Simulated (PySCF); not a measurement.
Several molecules and their computed UV-vis stick spectra, shuffled. Theory: TDDFT B3LYP/def2-SVPD, vertical, gas phase, core orbitals frozen in the response in PySCF. Geometries: PBE0-D3(BJ)/def2-SVP; one conformer of each isolated species. Triplets are in the Tamm–Dancoff approximation. Relativistic effects are left out although some hold elements past zinc.

A. `CC(F)(CC(F)=C(F)F)C`
B. `[GeH4]`
C. `FC(F)C1[C@@H](F)CC[C@@H]1F`
D. `C(C/C(=C/C)CF)(F)(F)F`

Lowest singlet levels (six at most, fewer where fewer were computed) with oscillator strengths:

1. 8.46 eV (f 0.397 summed over 3 states); 9.05 eV (f 0.000 summed over 3 states); 9.27 eV (f 0.000 summed over 2 states); 9.63 eV (f 0.000) [of 10 roots; the last level is left out, as the window may have cut its degenerate partner]; T1 7.82 eV
2. 6.70 eV (f 0.210); 6.84 eV (f 0.165); 7.33 eV (f 0.011); 7.48 eV (f 0.002); 7.57 eV (f 0.032); 8.02 eV (f 0.001); T1 4.21 eV
3. 8.41 eV (f 0.008); 8.47 eV (f 0.005); 8.64 eV (f 0.014); 8.73 eV (f 0.002); 8.91 eV (f 0.002); 8.97 eV (f 0.004); T1 8.13 eV
4. 6.23 eV (f 0.011); 6.74 eV (f 0.043); 7.12 eV (f 0.003); 7.42 eV (f 0.297); 7.52 eV (f 0.005); 7.66 eV (f 0.086); T1 4.44 eV

Problem. Match each spectrum to its molecule.

Solution. 1 = B, 2 = D, 3 = C, 4 = A.
- A: S1 at 6.23 eV, HOMO→LUMO (60%), HOMO→LUMO+1 (31%); Löwdin shares by element: HOMO carbon 56% or more, fluorine 23% or more (atoms not listed hold the other 21%); LUMO carbon 45% or more (atoms not listed hold the other 55%); HOMO -7.03 and LUMO -0.01 eV.
- B: S1 at 8.46 eV, HOMO-2/HOMO-1/HOMO→LUMO (≥96%); Löwdin shares by element: HOMO (one of a set within 0.03 eV) hydrogen 53% or more, germanium 44%; LUMO germanium 60%, hydrogen 30% or more; HOMO -9.42 and LUMO -0.09 eV; point group Td, 6 of its 9 listed states under f = 0.0005.
- C: S1 at 8.41 eV, HOMO→LUMO (91%); Löwdin shares by element: HOMO carbon 22% or more, fluorine 21% or more (atoms not listed hold the other 57%); LUMO hydrogen 21% or more, carbon 14% or more, fluorine 9% or more (atoms not listed hold the other 56%); HOMO -9.11 and LUMO 0.28 eV.
- D: S1 at 6.70 eV, HOMO→LUMO (60%), HOMO→LUMO+1 (33%); Löwdin shares by element: HOMO carbon 77% or more (atoms not listed hold the other 23%); LUMO carbon 72% or more (atoms not listed hold the other 28%); HOMO -7.46 and LUMO -0.63 eV.
B and C have S1 within 0.06 eV of each other; their strongest listed levels stand at 8.46 eV (f 0.397) and 8.64 eV (f 0.014).

A slash joins orbitals within 0.01 eV of each other, whose weights are summed (≥ marks a lower bound).

Without π bonds the low states are Rydberg-like; a valence basis with one diffuse set may place them up to an eV too high.

Run times: 4 timed runs behind this (TDDFT B3LYP/def2-SVPD; inputs of 5 to 18 atoms) took 2.6 s to 9.3 min of wall time each, on one thread of Arm Neoverse N1 or Arm Neoverse V1 (where recorded). Some hosts were shared, so the times are rough.
